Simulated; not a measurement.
Calculated with an electronic-structure code (gas phase, PBE0-D4/def2-TZVP geometries, no zero-point term in ΔE). CCSD(T)/CBS adds triple-zeta CCSD(T) − MP2 to the extrapolated MP2 energy (def2 sets, frozen cores). This one scheme is used for every species. Functionals use def2-TZVPP. B3LYP here is the variant with VWN-RPA as its local correlation; programs differ in this. Each species was taken in one conformer, which may not be the lowest.

`OCC[SiH2]Cl` + CH₄ → `CCC[SiH2]Cl` + H₂O  (formal exchange of groups at a C–O bond)

Problem. Is it downhill or uphill in electronic energy at CCSD(T)/CBS, and by how much? (Best estimate.)

Solution. The program gave: Downhill: ΔE = -41.5 kJ/mol.

Problem. What do these levels give: r2SCAN-D4, B3LYP-D4, ωB97X-V, B2PLYP, PBE, B3LYP, MP2/def2-TZVPP, CCSD(T)/def2-TZVPP, HF/def2-QZVPP, MP2/def2-QZVPP, HF/CBS(def2), MP2/CBS(def2)? (An estimate is asked.)

Solution. Computed: r2SCAN-D4 -30.5, B3LYP-D4 -30.4, ωB97X-V -31.4, B2PLYP -31.6, PBE -29.0, B3LYP -26.1, MP2/def2-TZVPP -43.1, CCSD(T)/def2-TZVPP -37.4, HF/def2-QZVPP -27.3, MP2/def2-QZVPP -45.7, HF/CBS(def2) -27.4, MP2/CBS(def2) -47.2 kJ/mol.

Largest T1 diagnostic among the species: 0.010.

From PBE to PBE0 (25 % exact exchange), in def2-TZVPP and without D4, ΔE moves by −3.8 kJ/mol. The D4 term adds −4.3 kJ/mol with B3LYP and −2.4 kJ/mol with PBE0; it sums over pairs of atoms, weighted by their polarisabilities, and B3LYP, whose exchange is more repulsive, gets the larger term. In def2-TZVPP, CCSD(T) changes the Hartree–Fock value by −10.8 kJ/mol (the triples alone add −0.2 kJ/mol) and MP2 changes it by −16.5 kJ/mol.

Wall-clock times of runs on species here (3 to 14 atoms): PBE0-D4/def2-TZVP vibrational analysis (3 runs), 0.8 s to 3.6 min each; B3LYP-D4/def2-TZVPP single point (4 runs), 0.25 to 7.5 s each; wB97X-V/def2-TZVPP single point (4 runs), 0.5 to 11 s each; CCSD(T)/def2-TZVPP single point (4 runs), 0.3 s to 13 min each. They ran on 2 to 4 threads of Arm Neoverse V1 (where recorded). Some hosts were shared, and the program was a development build.
